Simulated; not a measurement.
Values are calculated unless marked as measured or tabulated.
The arsenic ion As+, configuration [Ar] 3d10 4s2 4p2 (the NIST ground configuration). Code: a radial shooting solver on a logarithmic mesh with Libxc functionals. Model: scalar-relativistic Kohn-Sham, r2SCAN, spin-polarised, spherical densities, finite nucleus; open shells are filled with parallel spins first; meta-GGA in the generalised Kohn-Sham scheme; Fermi nuclear charge, rms radius 4.0968 fm.

Local quantities along the radius. ELF = 1/(1 + alpha^2) is the electron localisation function; alpha = (tau - tau_W)/tau_unif compares the Pauli kinetic energy density with that of the uniform gas (summed over spins); r v_xc is r times the local exchange-correlation potential of spin up (hartree bohr, multiplicative part alone). tau is taken from the large components.

r (bohr)	ELF	alpha	r v_xc
0.001741	1.000	0.01863	-0.09598
0.002285	1.000	0.01888	-0.1125
0.002976	1.000	0.01956	-0.1333
0.003906	1.000	0.02086	-0.1606
0.005127	0.999	0.02298	-0.1949
0.00673	0.999	0.02637	-0.2371
0.008833	0.999	0.03181	-0.2879
0.0115	0.998	0.04057	-0.3455
0.0151	0.997	0.05644	-0.4124
0.01982	0.992	0.08698	-0.4854
0.02601	0.977	0.1519	-0.5633
0.03387	0.919	0.2974	-0.6420
0.04446	0.701	0.6526	-0.6458
0.05835	0.375	1.292	-0.5515
0.0766	0.302	1.520	-0.6970
0.1005	0.522	0.9565	-0.8493
0.1309	0.753	0.5722	-1.002
0.1718	0.781	0.5294	-1.066
0.2255	0.508	0.9843	-0.9250
0.2961	0.232	1.821	-0.9430
0.3855	0.465	1.072	-1.162
0.506	0.747	0.5822	-1.372
0.6642	0.754	0.5709	-1.349
0.8718	0.537	0.9284	-1.100
1.144	0.225	1.857	-0.8784
1.49	0.290	1.563	-1.035
1.956	0.692	0.6667	-1.027
2.567	0.777	0.5360	-0.9906
3.37	0.565	0.8770	-0.7205
4.388	0.162	2.277	-0.1254
5.759	0.011	9.512	-0.1575
7.559	0.000	68.75	-0.05777

On this mesh the ELF has minima near r = 0.067, 0.30, 1.3 bohr, which separate the shells, and maxima near 0.15 (0.79), 0.58 (0.78), 2.2 (0.78).

The calculation behind this needed 2.8 s of wall time on one thread (processor not recorded).
